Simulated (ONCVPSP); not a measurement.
# Logarithmic derivatives: Am (Z = 95), ONCV

ONCVPSP 4.0.1 input, shortened (lines: element, Z, core and valence counts, functional; n l f; lmax; l rc ep ncon nbas qcut; lloc lpopt rc5 dvloc0; l nproj debl; icmod fcfact rcfact), PBE, fully relativistic:

```
  Am 95.00   13    4        4      upf
    1    0    2.00
    2    0    2.00
    2    1    6.00
    3    0    2.00
    3    1    6.00
    3    2   10.00
    4    0    2.00
    4    1    6.00
    4    2   10.00
    4    3   14.00
    5    0    2.00
    5    1    6.00
    5    2   10.00
    5    3    7.00
    6    0    2.00
    6    1    6.00
    7    0    2.00
    3
    0    2.35    0.00    4    8    6.70
    1    2.70    0.00    4    8    4.70
    2    2.35    0.29    4    8    3.90
    3    1.40    0.00    4    9   12.90
    4    5    1.05    1.00
    0    3    2.80
    1    3    1.70
    2    2    2.80
    3    2    2.80
    1    0.55    0.00
```

Open shells are filled in proportion to 2j + 1.

In the d channel the program set the typed energies aside and used 0.050, 2.850 Ha (j = l + 1/2; the other j can differ).

The phase is arctan(r·R′/R) of the radial function R(r), unwrapped; energies in Ha, scanned from -3 to 5 Ha. A pole is an energy at which the radial function vanishes at the test radius. The pseudo phase is shifted by a multiple of π to meet the all-electron one at the reference energy, and phase errors are pseudo minus all-electron; the curves can meet again beyond the range given. Levels narrower than the energy grid can be missing from the lists of poles. n/a: not evaluated, since a narrow level or a reset projector energy made the automatic matching unsafe.

Question: For each channel, where are the poles, and over which energies does the pseudopotential scatter like the atom?

Answer:

| channel | radius (bohr) | reference energy (Ha) | poles, all-electron | poles, pseudo | unbroken range about the reference energy with phases within 0.05 rad | phase error 1 Ha above the reference energy (rad) |
| --- | --- | --- | --- | --- | --- | --- |
| s | 2.38 | -0.14 | -1.70, 3.11 | -1.70, 3.11 | the whole range | +0.000 |
| p3/2 | 2.73 | -0.75 | -0.52, 3.06 | -0.52, 3.06 | the whole range | +0.000 |
| p1/2 | 2.73 | -1.14 | -1.03, 2.41 | -1.03, 2.41 | the whole range | -0.000 |
| d5/2 | 2.38 | 0.05 | 1.31 | 1.30 | n/a | n/a |
| d3/2 | 2.38 | 0.05 | 1.17 | 1.17, 2.98 | below 3.0 | -0.001 |
| f7/2 | 1.42 | -0.07 | 1.48 | 1.48 | the whole range | +0.000 |
| f5/2 | 1.42 | -0.11 | 1.36 | 1.36 | the whole range | +0.000 |

Note: ghosts flagged at negative energy: s at -304.5 eV, p3/2 at -9.6 eV; GHOST(+) flagged for p1/2 at 33.3 eV, d5/2 at 68.7 eV, d3/2 at 81.2 eV. A true bound ghost makes a file unfit for plane-wave use.

Phases in the d5/2 channel:

```csv
E (Ha),all-electron,pseudo
-2.98,1.352,1.350
-2.76,1.340,1.338
-2.54,1.326,1.324
-2.32,1.309,1.308
-2.10,1.289,1.288
-1.88,1.265,1.263
-1.66,1.234,1.232
-1.44,1.192,1.190
-1.22,1.135,1.133
-1.00,1.050,1.048
-0.78,0.912,0.910
-0.56,0.661,0.659
-0.34,0.178,0.176
-0.12,-0.496,-0.496
0.10,-0.966,-0.966
0.32,-1.211,-1.211
0.54,-1.349,-1.349
0.76,-1.437,-1.438
0.98,-1.500,-1.501
1.20,-1.549,-1.550
1.42,-1.591,-1.593
1.64,-1.630,-1.632
1.86,-1.669,-1.671
2.08,-1.711,-1.714
2.30,-1.761,-1.766
2.52,-1.827,-1.965
2.74,-1.922,-5.064
2.96,-2.084,-5.225
3.18,-2.411,-5.545
3.40,-3.090,-6.204
3.62,-3.811,-6.925
3.84,-4.171,-7.295
4.06,-4.343,-7.473
4.28,-4.441,-7.574
4.50,-4.503,-7.638
4.72,-4.548,-7.684
4.94,-4.581,-7.718
```

The phases are scanned on a grid, which can step over a narrow ghost, so a range of agreement may be shorter than given.

The ONCVPSP run behind this took 12 s (wall time) on one thread (processor not recorded).
